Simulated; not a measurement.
An input meant for Al(H2O)F3 (AlOF3H2) (charge 0, singlet).

```yaml
crystal:
  periodic: [false, false, false]
  atoms:
    - {symbol: Al, position_ang: [-0.038346, 0.062485, -1.834893]}
    - {symbol: O, position_ang: [-0.347698, 0.580847, 2.407694]}
    - {symbol: H, position_ang: [-1.343410, -1.098733, 3.263964]}
    - {symbol: H, position_ang: [1.595128, 0.694254, 3.277680]}
    - {symbol: F, position_ang: [3.629009, 0.039400, -1.881501]}
    - {symbol: F, position_ang: [-1.735075, 2.898656, -3.372274]}
    - {symbol: F, position_ang: [-1.759607, -3.176910, -1.860670]}
basis:
  gaussian: {orbitals: def2-mTZVP}
hamiltonian: {xc: {name: rPW86-PBE}}
scf: {omitted_lower_state_checks: [starts]}
```

```sh
$ dft run in.yaml --threads 4 --pin off --events-out ev --progress --plain --max-ram 3916MiB
```

Output, abridged:

```
Functional definition: rPW86-PBE
900 factors; their error is unknown
mean field evaluation 1: about -16785.6347 eV, gradient 1.3e2 eV
mean field evaluation 2: about -15410.6428 eV, gradient 5.0e2 eV
mean field evaluation 4: about -15507.4237 eV, gradient 3.9e2 eV
mean field evaluation 8: about -16837.7566 eV, gradient 1.3e0 eV
mean field evaluation 16: about -16837.7244 eV, gradient 6.4e0 eV
mean field evaluation 32: about -16837.8580 eV, gradient 1.4e-2 eV
mean field evaluation 64: about -16837.8614 eV, gradient 1.7e-4 eV
mean field -16837.86140219 eV, -618.7799934182 hartree, gradient 1.7e-6 eV, S^2 0.000000; 0 other end points of the search recorded, 0 dependent functions left out
reference -16837.86154750 eV, -618.7799987581 hartree; 25, 25 occupied and 84, 84 virtual orbitals, 900 factors
Total energy: -16837.86154750 eV, -618.7799987581 hartree
Checks for a lower state left out: starts
```

Q: Something in this input is off. What?

A: The geometry is stretched to more than twice its size. The calculation finished and met its thresholds. The result belongs to that input, not to the species as meant.

Timing: the run behind this (7 atoms in its input) took 11 s (wall time) on 4 threads of Arm Neoverse V2. The host was shared with other jobs. The program was a development build.
